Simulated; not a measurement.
## Ligand exchange: AuCl + InH2(SH) → AuSH + InH2Cl

Species: AuCl (gold monochloride), singlet; InH2(SH), singlet; AuSH `[SH][Au]`, singlet; InH2Cl `[Cl][InH2]`, singlet. The partners trade Cl for SH: Au–Cl and In–SH bonds give way to Au–SH and In–Cl.

Shapes, held fixed at every level: PBE0-D4/def2-TZVP. Programs: an electronic-structure code. The zero-point and thermal change to 298 K, harmonic and unscaled (PBE0-D4/def2-TZVP), is -1.2 kJ/mol.

Q: Estimate ΔH(298 K) of this reaction.

A: The highest level, CCSD(T)/def2-TZVPP, gives ΔH(298 K) = -52.5 kJ/mol; the levels span -58.8 to -31.7. The column of differences is taken from that level and isn't an error. No measured value is set beside it here. For atoms past krypton def2 sets carry core potentials with scalar relativity. Outer-core shells of Au, In are correlated, in sets that cover them unevenly. Core time is wall time times threads, on shared x86 and Arm servers, and rough.

```csv
level,kind,ΔH(298 K) (kJ/mol),less CCSD(T)/def2-TZVPP,core time (sum over the molecules)
HF/def2-TZVPP,Hartree–Fock,-31.7,+20.8,–
SPW92/def2-TZVPP,LDA,-58.8,-6.3,6.6 s
r2SCAN-D4/def2-TZVPP,meta-GGA,-57.0,-4.5,21 s
BHLYP-D4/def2-TZVPP,global hybrid,-45.6,+6.9,12 s
PBE0-D4/def2-TZVPP,global hybrid,-50.5,+2.0,11 s
r2SCAN0-D4/def2-TZVPP,global hybrid,-53.1,-0.6,21 s
wB97X-V/def2-TZVPP,range-separated hybrid,-43.7,+8.8,29 s
CCSD(T)/def2-TZVPP,coupled cluster or CI,-52.5,0.0,50 s
```

Time and hardware: 32 timed runs behind this (inputs of 2 to 5 atoms) took 0.4 to 27 s of wall time each (median 1.9 s), on 2 to 4 threads of AMD EPYC 7R13 or Arm Neoverse V1 (where recorded). For example: PBE0-D4/def2-TZVPP single point (4 runs), 0.8 to 1.8 s each; PBE0-D4/def2-TZVP vibrational analysis (4 runs), 5.5 to 27 s each. This isn't a like-for-like benchmark. Some hosts were shared, and the program was a development build.
